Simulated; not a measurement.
Coupled-cluster diagnostics for GaMe2Ph (C8H11Ga).

Geometry of the singlet (PBE-D4/def2-SVP):

```xyz
20

Ga   -0.0083    0.1034   -1.5683
C    -1.1473   -1.1610   -2.5880
H    -2.1427   -1.2775   -2.1121
H    -0.6726   -2.1658   -2.5950
H    -1.2904   -0.8474   -3.6408
C     1.1219    1.4908   -2.4249
H     2.1297    1.5281   -1.9622
H     0.6604    2.4904   -2.2745
H     1.2366    1.3310   -3.5151
C     0.0026   -0.0268    0.4035
C     0.7343    0.8911    1.1941
C     0.7408    0.8051    2.5956
C     0.0159   -0.2129    3.2370
C    -0.7164   -1.1382    2.4748
C    -0.7219   -1.0409    1.0740
H     1.3143    1.6923    0.7055
H     1.3158    1.5310    3.1927
H     0.0209   -0.2851    4.3362
H    -1.2859   -1.9366    2.9771
H    -1.3080   -1.7709    0.4903
```

Correlated methods freeze 17 core orbitals; core or outer-core shells of Ga are correlated, in sets that lack core-valence functions.

(1) Estimate the CCSD(T) correlation energy, the shares of MP2 and (T), T1 and the reference's ⟨S²⟩ for: charge 0, singlet, own geometry in def2-TZVPP; and the rough time on 2 threads of AMD EPYC 7R13 on a shared host and a share (18 GiB) of an NVIDIA H100 80GB HBM3.

Results:

(1) 
```json
{"state": "charge 0, singlet, own geometry", "basis": "def2-TZVPP", "correlation (eV)": "-45.088", "MP2 share (%)": "92.8", "(T) share (%)": "4.8", "T1": "0.011", "⟨S²⟩ (pure)": "0.00 (0.00)", "wall time": "94 s", "remarks": "restricted SCF unstable"}
```
Customary marks for T1 are 0.02 (closed shells), 0.045 (open shells) and about 0.05 (3d metals). T1 stays under 0.02 throughout.
